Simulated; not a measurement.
Reaction (ligand exchange at the Sn–O bond): `[F][SnH]([Cl])[O]C(F)(F)F` + HCl → `[F][SnH]([Cl])[Cl]` + `OC(F)(F)F`

Gas-phase electronic energies from the program, PBE0-D4/def2-TZVP geometries. CBS: MP2 limit from def2 TZ/QZ plus the TZ coupled-cluster correction, frozen cores. This one scheme is used for every species. Functionals use def2-TZVPP. B3LYP here is the variant with VWN-RPA as its local correlation; programs differ in this. Elements past krypton have def2 core potentials. For Sn outer-core shells are correlated without core-valence functions, which leaves a few kJ/mol of doubt a bond. One conformer a species, not always the lowest.

```csv
level,ΔE (kcal/mol)
PBE-D4,-14.4
PBE0-D4,-15.4
B3LYP,-15.2
CCSD/def2-TZVPP,-12.9
```

(1) What does CCSD(T)/CBS give? (An estimate is asked.)

Largest T1 diagnostic among the species: 0.013.

## Answers

(1) The program gave: -13.0 kcal/mol. The listed levels differ from it by -1.4, -2.4, -2.2, 0.1 kcal/mol.

The D4 term adds +1.5 kcal/mol with B3LYP and +0.9 kcal/mol with PBE0; it sums over pairs of atoms, weighted by their polarisabilities, and B3LYP, whose exchange is more repulsive, gets the larger term. From PBE to PBE0 (25 % exact exchange), in def2-TZVPP and without D4, ΔE moves by −0.9 kcal/mol.

CCSD(T)/CBS has its own doubt, a few kJ/mol and more with outer-core shells, so smaller differences from it don't rank the levels.

Wall-clock times of runs on species here (2 to 9 atoms): PBE0-D4/def2-TZVPP single point (4 runs), 0.2 to 3.7 s each on 2 threads, plus one NVIDIA H100 GPU for one of the runs; PBE0-D4/def2-TZVP vibrational analysis (3 runs), 1.5 to 99 s each on 2 threads. The processor was AMD EPYC 7R13 (where recorded). Some hosts and some GPUs were shared, and the program was a development build.
